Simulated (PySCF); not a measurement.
Si(F)2(Me)(SH) (CH₄F₂SSi), SMILES C[Si](F)(F)S.

The structure is a stationary point at B3LYP-D3(BJ)/def2-SVP. Other conformers were not sampled.

Two levels are set side by side: TDDFT-PBE/def2-SVPD (PySCF) and TDDFT-B3LYP/def2-SVPD (PySCF). Vertical, same geometry. The lowest singlet is HOMO→LUMO 99 % with PBE and HOMO→LUMO 86 %, HOMO→LUMO+1 13 % with the other functional; states are paired by order. Differences are taken from unrounded values.

```tsv
quantity	TDDFT-B3LYP	TDDFT-PBE	TDDFT-PBE minus TDDFT-B3LYP
lowest singlet excitation (eV)	6.12	5.91	-0.21
lowest triplet excitation (TDA) (eV)	5.68	5.53	-0.15
first bright state (f over 0.05) (eV)	8.67	8.13	-0.54
its oscillator strength	0.38	0.30	-0.08
```

A lower first singlet is the usual sign of a functional without exact exchange. Differences between two approximate levels are no errors against the true value.

Rough cost on one machine, each run with all the roots and properties that it gave: TDDFT-B3LYP against TDDFT-PBE about 4 times.
